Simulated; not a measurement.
PBE against PBE0 for C2H9FSi2 (SMILES FC[SiH2]C[SiH3]), multiplicity 1. Each level is taken at its own relaxed geometries (where no basis is named, def2-TZVP; DFT functionals carry a dispersion term only where D3 is named).

The structure compared is the lowest at PBE0 among those that both levels reach and that pass the checks made (modes over 15 cm⁻¹, clear bonding, no singlet with degenerate open orbitals and, where defined, T1 under 0.022 for singlets or 0.03 for open shells and <S²> within 0.1 of the pure value). Its geometry at PBE0:

```xyz
14

F      2.4714    -0.8190    -1.3429
C      2.4101    -0.2613    -0.0667
Si     0.7381     0.5965     0.1916
C     -0.6752    -0.5946    -0.0784
Si    -2.3856     0.1622     0.0214
H      2.5639    -1.0665     0.6603
H      3.2425     0.4430     0.0364
H      0.7326     1.1225     1.5859
H      0.6379     1.7420    -0.7520
H     -0.5501    -1.0509    -1.0667
H     -0.6046    -1.4019     0.6588
H     -2.5970     0.7881     1.3546
H     -3.4365    -0.8711    -0.1819
H     -2.5476     1.2109    -1.0204
```
Charge 0, spin multiplicity 1.

```csv
quantity,PBE,PBE0,PBE − PBE0
"FC[SiH2]C[SiH3] (C1) above FC[SiH2]C[SiH3] (C1) [another conformation, C–Si–C–Si torsions 72° against 176°] (kcal/mol)",0.1,0.1,0.0
"FC[SiH2]C[SiH3] (Cs) above FC[SiH2]C[SiH3] (C1) [another conformation, C–Si–C–F torsions 180° against 57°] (kcal/mol)",0.6,0.6,0.0
mean C–H bond (Å),1.103,1.096,+0.007
mean C–Si bond (Å),1.891,1.879,+0.012
mean F–C bond (Å),1.415,1.394,+0.020
mean Si–H bond (Å),1.497,1.488,+0.009
highest mode (cm⁻¹),3028,3109,-81
harmonic zero-point energy (kcal/mol),60.04,61.99,-1.95
```

Energy differences are electronic, without zero-point terms. The ab initio and DFT runs are restricted. Only some starts were tried; other isomers or loose complexes may lie lower. Modes are matched by rank, not by symmetry. 

PBE0 is itself an approximate functional, so these are differences between two approximations. Differences are taken before rounding.
Bonds are judged by distance (1.2 times the sum of covalent radii, 1.32 for bridging hydrogen, 1.5 where pieces are held stiffly; atoms across a flat four-ring of two O, N, S or halogen bridges, and doubly bridged s-block atoms, are not joined).
